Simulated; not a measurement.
Values are calculated unless marked as measured or tabulated.
All-electron atom: Tb4+ in [Kr] 4d10 4f7.5 5s2 5p5.5 (fractional occupations, a model configuration).

Code: a radial shooting solver on a logarithmic mesh with Libxc functionals. Model: Dirac Kohn-Sham, BLYP, spin-unpolarised, spherical densities, point nucleus; open shells are shared between the two j in proportion to 2j + 1.

Energy parts (eV):
part                      energy
total                 -318815.30
kinetic                348764.84
electron-nucleus      -781849.95
Hartree                121246.26
exchange-correlation    -6976.45

Orbitals (lengths in bohr, moments of r in powers of bohr; r(max) is where P^2 peaks; r(90%) holds 90 % of the orbital's charge):
orbital     occ.  eigenvalue (eV)   r(max)  r(90%)      <r^4>
1s1/2          2        -51862.13  0.01364  0.0389  1.063e-06
2s1/2          2        -8635.076  0.07766   0.142  0.0001675
2p1/2          2        -8208.162  0.05858   0.125  0.0001033
2p3/2          4        -7461.327  0.06451   0.134  0.0001370
3s1/2          2        -1955.377   0.2200   0.351   0.006468
3p1/2          2        -1769.854   0.2073   0.344   0.005862
3p3/2          4        -1615.723   0.2198   0.362   0.007236
3d3/2          4        -1296.187   0.1743   0.334   0.005198
3d5/2          6        -1262.567   0.1778   0.340   0.005548
4s1/2          2        -427.8518   0.5047   0.777     0.1582
4p1/2          2        -355.1233   0.5083   0.802     0.1791
4p3/2          4        -320.5701   0.5348   0.845     0.2208
4d3/2          4        -200.7379   0.5408   0.922     0.3102
4d5/2          6        -194.4591   0.5494   0.938     0.3317
5s1/2          2         -91.8227    1.160    1.83      4.841
5p1/2    1.83333         -70.9424    1.252    2.03      7.375
5p3/2    3.66667         -65.7191    1.323    2.15      9.175
4f5/2    3.21429         -52.1003   0.5437    1.33      1.505
4f7/2    4.28571         -51.2092   0.5484    1.35      1.583
5d3/2          0         -37.5087    1.665    2.90      29.35
5d5/2          0         -36.9294    1.693    2.94      31.11
6s1/2          0         -32.6473    2.685    3.97      109.6
6p1/2          0         -26.8886    3.010    4.46      172.9
6p3/2          0         -25.7516    3.136    4.62      200.6

The highest occupied level is 4f7/2 at -51.209 eV. The density falls to 0.001 e/bohr^3 at r = 3.08 bohr.

Cost: the calculation behind this took 0.25 s of wall time on one thread (processor not recorded).
